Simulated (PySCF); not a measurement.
Static response to an electric field

Species: In(OCMe2)Cl3, C₃H₆Cl₃InO.
Structure used (PBE0-D3(BJ)/def2-SVP), in Å, numbered top down from 1:
```xyz
14
C3H6Cl3InO angstrom
In    -0.5000   -0.9974   -2.3042
O     -0.4474   -0.9192   -0.0596
C     -0.0069   -0.0372    0.6788
C     -0.1095   -0.2151    2.1530
C      0.6193    1.1966    0.1298
H      0.8937   -0.1427    2.6025
H     -0.7023    0.6131    2.5746
H     -0.5737   -1.1772    2.3982
H     -0.1099    1.6916   -0.5346
H      1.4638    0.8979   -0.5151
H      0.9587    1.8888    0.9087
Cl     1.8259   -0.8424   -2.6454
Cl    -1.6958    0.9956   -2.6684
Cl    -1.6354   -2.9962   -2.6751
```

Level: wB97X-D/def2-SVPD (PySCF), static field, nuclei fixed, core orbitals frozen in the response. The polarisability tensor in these axes (au):

```
x   112.15   5.39   3.83
y     5.39 118.14   7.16
z     3.83   7.16 115.74
```

Question: Diagonalise the tensor; give its mean and Δα, where Δα² is half the sum of the squared differences of the eigenvalues.

Answer: Principal values 108.91, 110.02 and 127.10 au; mean 115.34 au = 17.09 Å³ = 19.02 × 10⁻⁴⁰ C²·m²/J; Δα = 17.66 au (15 % of the mean).

Question: What is the dipole moment, and where does it point?

Answer: (1.52, 2.74, 6.80) D, 7.49 D in size, pointing from the negative to the positive side. Measured along this direction, the outermost atoms are Cl14 at the negative end and H6 and H7 at the positive end.

Question: What molar refraction does this α imply?

Answer: Lorentz–Lorenz: R = (4π/3)N_A α = 2.5225 cm³/(mol·Å³) × 17.09 Å³ = 43.1 cm³/mol, in the limit of long wavelengths.

Question: What depolarisation ratio follows for Rayleigh scattering of linearly polarised light, taking the static tensor?

Answer: ρ = 3Δα²/(45ᾱ² + 4Δα²) = 935.9/(598672 + 1247.9) = 0.00156.

Question: Along which axes do the principal values lie, and how far do the nuclei extend along each?

Answer: Largest value along (0.40, 0.71, 0.58), where the nuclei span 6.58 Å; middle along (-0.50, -0.36, 0.79), 5.29 Å; least along (0.76, -0.61, 0.21), 3.82 Å. The response follows the extents in order.

Question: Orientational against electronic polarisability at 250 K (dilute gas, rigid molecules)?

Answer: In Gaussian units μ²/3kT = 541.46 Å³ against 17.09 Å³, a ratio of 31.68; the Debye molar polarisation (4π/3)N_A(α + μ²/3kT) is 1409.0 cm³/mol, leaving out the vibrational part.

Geometry: PBE0-D3(BJ)/def2-SVP, one conformer, isolated molecule. Atoms past krypton carry effective core potentials; spin–orbit coupling is left out.

These values come from a run that also computed excited states and ΔSCF ions. On one thread, Intel Xeon at 2.50 GHz (x86_64), no GPU, shared host with 64 logical CPUs at a one-minute load of 61, this took 23 min wall (grids of density and orbitals included) and 1.5 GiB of memory at its peak.
